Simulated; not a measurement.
The numbers below are computed, except where a source is named.
Mc I, configuration [Rn] 5f14 6d10 7s2 7p3 (a chosen configuration; the ground configuration is not known). Level of theory: scalar-relativistic Kohn-Sham, r2SCAN, spin-polarised, spherical densities, finite nucleus; open shells are filled with parallel spins first (spin-orbit coupling, left out, can overturn this in heavy ions); meta-GGA in the generalised Kohn-Sham scheme; Fermi nuclear charge, rms radius 6.1 fm (estimated from 0.836 A^(1/3) + 0.57 fm) (a radial shooting solver on a logarithmic mesh with Libxc functionals).

Normalised radial functions P(r) = r R(r), r in bohr:

r         6p down    7s up
0.001338   0.0112   0.0739
0.001843   0.0180   0.0803
0.002538   0.0287   0.0833
0.003496   0.0451   0.0804
0.004814   0.0696   0.0684
0.00663    0.1046   0.0437
0.00913    0.1505   0.0046
0.01257    0.2029  -0.0457
0.01731    0.2461  -0.0943
0.02384    0.2480  -0.1153
0.03284    0.1649  -0.0776
0.04522   -0.0260   0.0270
0.06227   -0.2579   0.1397
0.08645   -0.3302   0.1323
0.119     -0.0505  -0.0530
0.1639     0.3840  -0.2149
0.2258     0.3651  -0.0568
0.3109    -0.2848   0.2614
0.4282    -0.6544   0.1649
0.5897     0.0243  -0.3075
0.812      0.9730  -0.3653
1.118      1.1181   0.2071
1.54       0.6231   0.7414
2.121      0.1893   0.7695
2.921      0.0294   0.4661
4.022      0.0019   0.1749
5.539      0.0000   0.0375
7.628      0.0000   0.0036
10.5       0.0000   0.0001

6p down: eigenvalue -87.476 eV, 4 radial nodes at r = 0.0436, 0.123, 0.275, 0.585 bohr, <r> = 1.08 bohr, 90 % of the charge inside 1.53 bohr. 7s up: eigenvalue -19.475 eV, 6 radial nodes at r = 0.00942, 0.0422, 0.111, 0.238, 0.481, 1.01 bohr, <r> = 2.09 bohr, 90 % of the charge inside 3.04 bohr.

Run time: the run behind this took 0.51 s of wall time on one thread (processor not recorded).
